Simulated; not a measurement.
Series BeX2: PBE0-D4/def2-TZVP single points on relaxed structures, gas phase. Core potentials for I, no spin–orbit coupling. Binding counts from free atoms in the multiplicity of their measured ground term, without zero-point energy. A dash marks a value that wasn't run or was left out as unsound. The structures are stationary points that may keep the symmetry of their start. Remarks come from the PBE and PBE0 runs and from stability tests at other levels; not every state was tested. HOMO above LUMO (over both spins in singlets and doublets, within one spin in higher multiplets; at PBE or PBE0), or a gap under 0.15 eV within one spin, warns that the state may not be the lowest or that an electron is smeared out.

```json
{"species": "BeBr2", "atoms": "3", "state": "singlet", "geometry": "PBE0-D4/def2-TZVP", "HOMO (eV)": "-8.86", "LUMO (eV)": "-0.58", "gap (eV)": "8.28", "vertical IE (eV)": "10.99", "vertical triplet (eV)": "6.40", "binding per atom (eV)": "2.86", "point group (within 0.1 Å)": "D∞h", "remarks": "gap within one spin near zero at PBE or PBE0 (+1 doublet)"}
{"species": "BeF2", "atoms": "3", "state": "singlet", "geometry": "PBE-D4/def2-TZVP", "HOMO (eV)": "-11.71", "LUMO (eV)": "-0.72", "gap (eV)": "10.99", "vertical IE (eV)": "14.72", "vertical triplet (eV)": "–", "binding per atom (eV)": "4.31", "point group (within 0.1 Å)": "D∞h", "remarks": "–"}
{"species": "Be(CN)2 (BeC2N2)", "atoms": "5", "state": "singlet", "geometry": "B3LYP-D4/def2-TZVP", "HOMO (eV)": "-10.54", "LUMO (eV)": "-2.88", "gap (eV)": "7.65", "vertical IE (eV)": "12.72", "vertical triplet (eV)": "5.33", "binding per atom (eV)": "5.12", "point group (within 0.1 Å)": "D∞h", "remarks": "gap within one spin near zero at PBE or PBE0 (+1 doublet), gap within one spin near zero at PBE or PBE0 (triplet)"}
{"species": "Be(NH2)2 (BeN2H4)", "atoms": "7", "state": "singlet", "geometry": "r2SCAN-D4/def2-TZVP", "HOMO (eV)": "-6.97", "LUMO (eV)": "-0.08", "gap (eV)": "6.90", "vertical IE (eV)": "9.23", "vertical triplet (eV)": "5.40", "binding per atom (eV)": "3.49", "point group (within 0.1 Å)": "D2d", "remarks": "gap within one spin near zero at PBE or PBE0 (+1 doublet), gap within one spin near zero at PBE or PBE0 (triplet)"}
{"species": "BeMe2 (C2H6Be)", "atoms": "9", "state": "singlet", "geometry": "r2SCAN-D4/def2-TZVP", "HOMO (eV)": "-8.05", "LUMO (eV)": "0.09", "gap (eV)": "8.14", "vertical IE (eV)": "10.35", "vertical triplet (eV)": "6.35", "binding per atom (eV)": "3.70", "point group (within 0.1 Å)": "D3", "remarks": "–"}
{"species": "Be(SMe)2 (C2H6BeS2)", "atoms": "11", "state": "singlet", "geometry": "PBE-D4/def2-SVP", "HOMO (eV)": "-7.05", "LUMO (eV)": "-0.69", "gap (eV)": "6.36", "vertical IE (eV)": "8.91", "vertical triplet (eV)": "4.54", "binding per atom (eV)": "3.67", "point group (within 0.1 Å)": "C2", "remarks": "gap within one spin near zero at PBE or PBE0 (+1 doublet), gap within one spin near zero at PBE or PBE0 (triplet)"}
{"species": "Be(OMe)2 (C2H6BeO2)", "atoms": "11", "state": "singlet", "geometry": "r2SCAN-D4/def2-SVP", "HOMO (eV)": "-7.63", "LUMO (eV)": "0.02", "gap (eV)": "7.65", "vertical IE (eV)": "9.65", "vertical triplet (eV)": "6.17", "binding per atom (eV)": "4.02", "point group (within 0.1 Å)": "–", "remarks": "gap within one spin near zero at PBE or PBE0 (+1 doublet), gap within one spin near zero at PBE or PBE0 (triplet)"}
{"species": "Be(vinyl)2 (C4H6Be)", "atoms": "11", "state": "singlet", "geometry": "PBE0-D4/def2-SVP", "HOMO (eV)": "-7.80", "LUMO (eV)": "-0.86", "gap (eV)": "6.94", "vertical IE (eV)": "9.68", "vertical triplet (eV)": "3.85", "binding per atom (eV)": "4.20", "point group (within 0.1 Å)": "C2", "remarks": "gap within one spin near zero at PBE or PBE0 (+1 doublet)"}
```

(1) Estimate the rows for BeCl2 (singlet, r2SCAN-D4/def2-TZVP geometry); BeI2 (singlet, PBE-D4/def2-TZVP geometry); BeH2 (singlet, PBE-D4/def2-TZVP geometry); Be(CCH)2 (C4H2Be) (singlet, r2SCAN-D4/def2-SVP geometry).

(1) 
| species | atoms | state | geometry | HOMO (eV) | LUMO (eV) | gap (eV) | vertical IE (eV) | vertical triplet (eV) | binding per atom (eV) | point group (within 0.1 Å) | remarks |
| --- | --- | --- | --- | --- | --- | --- | --- | --- | --- | --- | --- |
| BeCl2 | 3 | singlet | r2SCAN-D4/def2-TZVP | -9.54 | -0.50 | 9.05 | 11.88 | – | 3.26 | D∞h | gap within one spin near zero at PBE or PBE0 (+1 doublet) |
| BeI2 | 3 | singlet | PBE-D4/def2-TZVP | -7.99 | -1.02 | 6.97 | 9.88 | 5.21 | 2.38 | D∞h | gap within one spin near zero at PBE or PBE0 (+1 doublet) |
| BeH2 | 3 | singlet | PBE-D4/def2-TZVP | -8.79 | -0.75 | 8.05 | 11.77 | 5.72 | 2.13 | D∞h | – |
| Be(CCH)2 (C4H2Be) | 7 | singlet | r2SCAN-D4/def2-SVP | -8.18 | -1.45 | 6.73 | 10.14 | 4.47 | 4.82 | D∞h | – |

The gap (eV) runs from 6.36 (Be(SMe)2) to 10.99 (BeF2). The vertical IE (eV) runs from 8.91 (Be(SMe)2) to 14.72 (BeF2). The vertical triplet (eV) runs from 3.85 (Be(vinyl)2) to 6.40 (BeBr2).

Time and hardware: 48 of the runs behind this (inputs of 3 to 11 atoms) took 0.3 to 51 s of wall time each (median 4 s), on 2 to 4 threads of various Arm Neoverse and Intel Xeon processors. Among them: PBE-D4/def2-TZVP relaxation (3 runs, 3 atoms), 0.9 to 2.4 s each on 4 threads; B3LYP-D4/def2-TZVP relaxation (5 atoms), 2.3 s on 4 threads; PBE0-D4/def2-TZVP single point (36 runs, 3 to 11 atoms), 0.3 to 34 s each on 2 to 4 threads; r2SCAN-D4/def2-TZVP relaxation (3 runs, 3 to 9 atoms), 2.4 to 13 s each on 4 threads; PBE-D4/def2-SVP relaxation (11 atoms), 29 s on 2 threads; PBE0-D4/def2-SVP relaxation (11 atoms), 51 s on 2 threads. Launch command of the longest: `dft run in.yaml --threads 2 --pin off --events-out ev --progress --plain --max-ram 4352MiB`. This isn't a like-for-like benchmark. The hosts were shared with other jobs. The program was a development build.
